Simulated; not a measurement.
The numbers below are computed, except where a source is named.
Q: Excited configurations of neutral lawrencium: one electron is placed in a higher orbital outside [Rn] 5f14 7s2. The ground configuration is [Rn] 5f14 7s2 7p1. Level of theory: scalar-relativistic Kohn-Sham, LDA (Slater exchange, Perdew-Wang correlation), spin-unpolarised, spherical densities, point nucleus (a radial shooting solver on a logarithmic mesh with Libxc functionals). Excitation = E - E(ground); binding = E(ion) - E, where the ion is the core of charge +1; n* = 1/sqrt(2 binding) in atomic units, and the quantum defect is n - n*.

| outer orbital | excitation (eV) | binding (eV) | n* | quantum defect | eigenvalue (eV) | <r> (bohr) |
|---|---|---|---|---|---|---|
| 6f | 3.057 | 0.924 | 3.837 | 2.163 | -0.433 | 17.01 |
| 7d | 2.475 | 1.506 | 3.006 | 3.994 | -0.727 | 11.29 |
| 7f | 3.335 | 0.646 | 4.588 | 2.412 | -0.370 | 28.58 |

Estimate the row for 6d.

A: excitation (eV) -0.731; binding (eV) 4.712; n* 1.699; quantum defect 4.301; eigenvalue (eV) -1.472; <r> (bohr) 3.252. The Delta-SCF ionisation energy is 3.981 eV (NIST Atomic Spectra Database: 4.96 eV, measured). Self-interaction in the functional shifts the binding energies and quantum defects, so they are the method's values and not measured ones. Spin polarisation and multiplet splitting are left out, so open shells lie too high by an amount that depends on their filling. Spin-orbit splitting is averaged out at the scalar-relativistic level. A negative excitation energy means that this level of theory puts the configuration below the NIST ground configuration.

Beside tabulated values, note that spin-unpolarised runs miss the spin-polarisation part of the exchange energy of open shells, and scalar-relativistic runs lack spin-orbit coupling.

Run times: 6 timed runs behind this needed 0.21 to 0.25 s of wall time each (median 0.24 s), on one thread (processor not recorded).
